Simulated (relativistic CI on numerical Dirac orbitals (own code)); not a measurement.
## Slater and spin-orbit integrals, Fm LIX

Computed by Dirac-Coulomb-Breit CI, KLI orbitals optimised for each configuration, QED by a radiative potential, unscaled Slater integrals (own radial code, finite nucleus).

Slater integrals F^k, G^k are unscaled and averaged over j, outside the closed core [Ar] 3d10; ζ comes from projecting the Hamiltonian with its Breit term on Σ l·s of the shell.

- 4s²4p⁶4d⁶: F^2(4d,4d) = 359750, F^4(4d,4d) = 245050, ζ(4d) = 282220 cm⁻¹; <r>(4d) = 0.2763, <r^2>(4d) = 0.08747 (bohr units).
- 4s²4p⁶4d⁵4f: F^2(4d,4d) = 359570, F^4(4d,4d) = 244930, ζ(4d) = 281960, F^2(4d,4f) = 364270, F^4(4d,4f) = 235770, G^1(4d,4f) = 350630, G^3(4d,4f) = 248560, G^5(4d,4f) = 184730, ζ(4f) = 61137 cm⁻¹; <r>(4d) = 0.2765, <r^2>(4d) = 0.08758, <r>(4f) = 0.253, <r^2>(4f) = 0.07218 (bohr units).
- 4s²4p⁵4d⁷: ζ(4p) = 2.4594e+06, F^2(4d,4d) = 359700, F^4(4d,4d) = 245010, F^2(4p,4d) = 359290, G^1(4p,4d) = 440930, G^3(4p,4d) = 282720, ζ(4d) = 281590 cm⁻¹; <r>(4p) = 0.2749, <r^2>(4p) = 0.08607, <r>(4d) = 0.2763, <r^2>(4d) = 0.08749 (bohr units).

Give the Racah parameters of the d shell in 4s²4p⁶4d⁶.

B = F²/49 − 5F⁴/441 = 4564 cm⁻¹ and C = 35F⁴/441 = 19448 cm⁻¹.

Averages of the first 10 configurations, taken without configuration mixing, which lowers the lowest level and can move excited configurations by several eV; other configurations of the list can lie among them:

```tsv
Configuration	Parity	States	Average energy above the lowest level (eV)
4s²4p⁶4d⁶	even	210	146.4
4s²4p⁶4d⁵4f	odd	3528	518.3
4s²4p⁵4d⁷	odd	720	638.5
4s²4p⁴4d⁸	even	675	1135.4
4s4p⁶4d⁷	even	240	1140.0
4s4p⁶4d⁶4f	odd	5880	1508.5
4p⁶4d⁸	even	45	2140.9
4s²4p⁶4d⁵5s	even	504	1218.5
4s4p⁵4d⁸	odd	540	1629.9
4s²4p⁶4d⁵5d	even	2520	1661.3
```

The run behind this took 3.2 s of wall time on one thread (processor not recorded).
